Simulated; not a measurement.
Question: Numerical settings for neutral francium, [Rn] 7s1. Method: Dirac Kohn-Sham, PBE, spin-unpolarised, spherical densities, finite nucleus; Fermi nuclear charge, rms radius 5.6951 fm; computed with a radial shooting solver on a logarithmic mesh with Libxc functionals. The defaults (mesh step 0.008 in ln r, mesh end at 40 bohr or more with all orbitals vanishing there, Anderson mixing 0.5 over 9 steps, residual threshold near 1e-9 with the energy settled to 1e-9 hartree or 1e-11 of itself, here a cap of 84 iterations) give E = -24318.390 hartree and 7s1/2 at -2.170 eV in 15 iterations. Run on one thread of a shared host, so times are rough (Arm Neoverse N1): 0.24 s of CPU time, 0.24 s wall, 15 iterations on 2440 mesh points. One setting is changed at a time: mesh step in ln r 0.003; mesh step in ln r 0.02; mesh step in ln r 0.08; mesh end (bohr) 20; mesh end (bohr) 5; residual threshold 1e-05; residual threshold 0.1; mixing 0.01; linear mixing, mixing 0.2; linear mixing, mixing 0.8; mixing history 2; iteration cap 2. Which runs fail to converge, and which converge to a wrong energy?

Answer: Not converged within the cap: mesh step in ln r 0.08; linear mixing, mixing 0.2; iteration cap 2. Settled on a wrong energy, with an occupied level pushed above zero by the early mesh end: mesh end (bohr) 5 (+0.358 hartree). Apart from these: no run marked as converged misses the energy by more than 1 mhartree.
